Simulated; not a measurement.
Reaction (ligand exchange at the Si–O bond): `BO[SiH](C)C` + `BN[SiH2]C` → `BN([SiH2]C)[SiH](C)C` + `BO`

Gas-phase electronic energies from the program, PBE0-D4/def2-TZVP geometries. CBS: MP2 limit from def2 TZ/QZ plus the TZ coupled-cluster correction, frozen cores. This one scheme is used for every species. Functionals use def2-TZVPP. One conformer a species, not always the lowest.

```csv
level,ΔE (kcal/mol)
PBE-D4,8.6
PBE0-D4,9.0
PBE,11.1
SCS-MP2/def2-QZVPP,10.5
```

Question: What does CCSD(T)/CBS give? (Estimate.)

Answer: the program gave: +9.7 kcal/mol. The listed levels differ from it by -1.1, -0.7, 1.4, 0.8 kcal/mol.

Largest T1 diagnostic among the species: 0.014.

In def2-TZVPP, CCSD(T) changes the Hartree–Fock value by −6.4 kcal/mol (the triples alone add −1.0 kcal/mol) and MP2 changes it by −7.0 kcal/mol. The D4 term adds −3.8 kcal/mol with B3LYP and −2.3 kcal/mol with PBE0; it sums over pairs of atoms, weighted by their polarisabilities, and B3LYP, whose exchange is more repulsive, gets the larger term.

B3LYP here is the variant with VWN-RPA as its local correlation; programs differ in this.

CCSD(T)/CBS has its own doubt, a few kJ/mol and more with outer-core shells, so smaller differences from it don't rank the levels.

Wall times of runs on species here: PBE0-D4/def2-TZVP vibrational analysis (2 runs), 13 s to 3.8 min each. They ran on 2 threads (processor not recorded). Development build of the program.
